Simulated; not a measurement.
1-chloro-1-fluoroethene (C2H2ClF), SMILES ClC(=C)F.

The structure is a stationary point at TPSSh-D3(BJ)/def2-SVP.

Two levels are set side by side: PBE/def2-SVPD and CAM-B3LYP/def2-SVPD. Energy differences of separate SCF runs at the same geometry; the states with an electron removed or added have multiplicity 2 and 2. Differences are taken from unrounded values.

```tsv
quantity	CAM-B3LYP
vertical ionisation energy (eV)	10.23
vertical singlet–triplet gap (eV)	4.19
```

What does PBE give, and how far is it from CAM-B3LYP? (An estimate is asked for; the answer gives what the named calculation found.)


| quantity | PBE | PBE minus CAM-B3LYP |
|---|---|---|
| vertical ionisation energy (eV) | 9.96 | -0.27 |
| vertical singlet–triplet gap (eV) | 4.27 | 0.08 |
